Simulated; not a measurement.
Task: The mean radii <r> (bohr) of the occupied orbitals of an atom or ion are listed with their occupations. All-electron calculation, scalar-relativistic Kohn-Sham, r2SCAN, spin-unpolarised, spherical densities, finite nucleus; meta-GGA in the generalised Kohn-Sham scheme; Fermi nuclear charge, rms radius of each element as measured or else 0.836 A^(1/3) + 0.57 fm. Program: a radial shooting solver on a logarithmic mesh with Libxc functionals.

orbital  occ.      <r>
1s          2  0.01457
2s          2  0.06119
2p          6  0.05640
3s          2   0.1577
3p          6   0.1610
3d         10   0.1463
4s          2   0.3437
4p          6   0.3681
4d         10   0.3837
4f         14   0.3870
5s          2   0.7308
5p          6   0.8183
5d         10   0.9580

Name the element and its charge.

Result: Z = 88, radium, charge +10: Ra10+ in [Xe] 4f14 5d10. The 1s radius gives Z: for a bare nucleus <r> = (2 gamma + 1)/(2Z) with gamma = sqrt(1 - (Z/c)^2), 0.01439 bohr for Z = 88, and screening makes it slightly larger (0.01457 here). The occupations add up to 78, and the charge is Z minus that.

The run behind this took 0.11 s of wall time on one thread (processor not recorded).
